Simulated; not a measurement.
A set of 12 reactions (hydrolysis), with CCSD(T)/CBS values in kJ/mol:

| reaction | ΔE |
| --- | --- |
| `C=C[SiH2][SiH2]F` + H₂O → `C=C[SiH2][SiH2]O` + H–F | 42.1 |
| `[OH][W]([OH])([F])([Cl])([Cl])[Cl]` + H₂O → `[OH][W]([OH])([OH])([F])([Cl])[Cl]` + HCl | -6.9 |
| `C[O][GeH]([Cl])[O][SiH3]` + H₂O → `C[O][GeH]([OH])[Cl]` + `O[SiH3]` | 20.7 |
| `[OH][Hf]([OH])([F])[I]` + H₂O → `[OH][Hf]([OH])([OH])[I]` + H–F | 46.2 |
| `CCCBS` + H₂O → `CCCBO` + H₂S | -44.5 |
| `[OH][SnH]([Cl])[Br]` + H₂O → `[OH][SnH]([OH])[Br]` + HCl | 64.7 |
| `B/C=C/CF` + H₂O → `B/C=C/CO` + H–F | 2.7 |
| `[NH2][Sn][Br]` + H₂O → `[OH][Sn][Br]` + NH₃ | -15.6 |
| `Cl[CH2][GeH2][SeH]` + H₂O → `[OH][GeH2][SeH]` + `CCl` | -44.3 |
| `IB1BC1` + H₂O → `OB1BC1` + HI | -41.0 |
| `Cl[CH2][GeH2][SeH]` + H₂O → `[OH][GeH2][CH2]Cl` + H₂Se | 34.1 |
| `CC1=NC1` + H₂O → `OC1=NC1` + CH₄ | 27.3 |

Gas-phase electronic energies from the program, PBE0-D4/def2-TZVP geometries. CCSD(T)/CBS is the MP2 limit (def2-TZVPP, def2-QZVPP) plus CCSD(T) − MP2 in def2-TZVPP, frozen cores. This one scheme is used for every species. Double bonds are as drawn, so ΔE can hold a change between cis and trans. DFT in def2-TZVPP. B3LYP here is the variant with VWN-RPA as its local correlation; programs differ in this. def2 core potentials past Kr. For Br, Ge, Hf, I, Se, Sn, W outer-core shells are correlated without core-valence functions, which leaves a few kJ/mol of doubt a bond. Scalar relativity is left out up to krypton. One conformer a species, not always the lowest. Close contacts that the SMILES don't draw, and that count in the energies: H···B 1.43 Å in `IB1BC1`.

Question: Give the mean, mean absolute and largest difference (level minus CCSD(T)/CBS, kJ/mol) for: r2SCAN-D4, PBE0-D4, B3LYP-D4, ωB97M-V, B2PLYP, PBE, B3LYP, MP2/def2-TZVPP, SCS-MP2/def2-TZVPP, CCSD/def2-TZVPP, MP2/def2-QZVPP, HF/CBS(def2), MP2/CBS(def2), CCSD/CBS(def2). (Estimate.)

Answer: the program gave:
```csv
level,mean,mean absolute,largest
r2SCAN-D4,-4.2,7.0,-18.5
PBE0-D4,-1.0,4.0,-13.1
B3LYP-D4,-4.1,6.2,-20.3
ωB97M-V,-4.3,6.1,-16.8
B2PLYP,-5.7,7.5,-15.2
PBE,-4.4,6.9,-19.9
B3LYP,-7.8,11.3,-25.5
MP2/def2-TZVPP,-0.3,3.2,7.7
SCS-MP2/def2-TZVPP,-3.5,3.5,-9.0
CCSD/def2-TZVPP,-4.6,5.0,-11.8
MP2/def2-QZVPP,1.9,3.4,12.3
HF/CBS(def2),-8.8,13.9,-29.6
MP2/CBS(def2),3.3,4.8,15.4
CCSD/CBS(def2),-0.9,1.8,-5.2
```

The largest T1 diagnostic in the set is 0.022, for `[OH][W]([OH])([F])([Cl])([Cl])[Cl]` (customary mark 0.02).

CCSD(T)/CBS is a level of theory with its own doubt, and the functionals carry their triple-zeta basis error, so these figures describe this set and don't rank the functionals.

Wall-clock times of runs on species here (2 to 14 atoms): PBE0-D4/def2-TZVPP single point (33 runs), 0.15 to 6 s each on 2 to 4 threads, plus one NVIDIA H100 GPU for 3 of the runs; B97M-V/def2-TZVPP single point (26 runs), 0.45 to 15 s each on 2 to 4 threads, plus one NVIDIA H100 GPU for one of the runs; MP2/def2-QZVPP single point (23 runs), 4.3 to 34 s each on 2 to 4 threads, plus one NVIDIA H100 GPU for 4 of the runs; PBE0-D4/def2-TZVP vibrational analysis (26 runs), 0.8 s to 3.4 min each on 2 to 4 threads, plus one NVIDIA H100 GPU for 2 of the runs. They ran on various AMD EPYC, Arm Neoverse and Intel Xeon processors (where recorded). Some hosts and some GPUs were shared with other jobs. The program was a development build.
